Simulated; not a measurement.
Compare A (`[SiH3]/N=C1\C[SiH2]1`) with its isomer B (`NC1=C[SiH]1[SiH3]`).

Isolated molecules relaxed with PBE0-D4/def2-TZVP; ΔE leaves out vibrations. CCSD(T)/CBS is the MP2 limit (def2-TZVPP, def2-QZVPP) plus CCSD(T) − MP2 in def2-TZVPP, frozen cores. DFT in def2-TZVPP. Each species was taken in one conformer, which may not be the lowest.

Problem. Which is lower in electronic energy at CCSD(T)/CBS, and by how much? (Best estimate.)

Solution. The program gave: B, by 3.4 kcal/mol.

Problem. Give E(B) − E(A) in kcal/mol with CCSD(T)/def2-TZVPP, ωB97M-V, CCSD/def2-TZVPP, MP2/def2-TZVPP, PBE0-D4, PBE-D4, r2SCAN-D4. (Estimate.)

Solution. Computed: CCSD(T)/def2-TZVPP -2.3, ωB97M-V -3.1, CCSD/def2-TZVPP -2.5, MP2/def2-TZVPP -2.7, PBE0-D4 -7.5, PBE-D4 -6.6, r2SCAN-D4 -5.0. None reverses the order clearly.

Largest T1 diagnostic: 0.014.

From PBE to PBE0 (25 % exact exchange), in def2-TZVPP and without D4, E(B) − E(A) moves by −0.9 kcal/mol.

Wall times of runs on species here (12 atoms): PBE-D4/def2-TZVPP single point (2 runs), 2.3 to 2.9 s each; CCSD(T)/def2-TZVPP single point (2 runs), 83 s to 2.6 min each. They ran on 4 threads of Arm Neoverse V1 or Intel Xeon Platinum 8375C. The hosts were shared with other jobs. The program was a development build.
